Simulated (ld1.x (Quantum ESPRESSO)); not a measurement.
# Pseudopotential generation for Bi: PAW, PBE, scalar-relativistic.

| Item | Value |
| --- | --- |
| Element | bismuth (Bi) |
| Generator | ld1.x (Quantum ESPRESSO) 7.5 |
| Type | PAW |
| Functional | PBE |
| Relativity | scalar-relativistic |
| Frozen core | [Xe] 4f14 5d10 |
| Valence charge | 5 |
| Reference configuration | 6s2 6p1.5 (charge +1.5) |
| Partial waves | 6s (bound): rcut 1.50, rcutus 2.00 bohr; 6s channel at -1.35 Ry: rcut 1.50, rcutus 2.00 bohr; 6p (bound): rcut 1.60, rcutus 2.00 bohr; 6p channel at -0.6 Ry: rcut 1.60, rcutus 2.00 bohr |
| Local potential | all-electron potential smoothed inside 1.95 bohr (lloc = -1) |
| Core correction | Bessel-smoothed model core, default radius (core density twice the valence density) |
| Augmentation charge | BESSEL, radius 1.50 bohr |

All-electron outer shells of the reference configuration (PBE, scalar-relativistic, ld1.x):

```csv
shell,level (eV),outermost node (bohr),outermost maximum (bohr)
6s,-26.31,0.98,1.86
6p,-15.22,1.14,2.32
```

Task: Does this generation succeed?

Result: No. ld1.x (Quantum ESPRESSO) 7.5 stopped with "new_paw_hamiltonian: negative rho": the spherical valence density built from the smooth waves and the augmentation charge turned negative at some radius.

Cost: the calculation behind this lasted 0.18 s of wall time on one thread (processor not recorded).
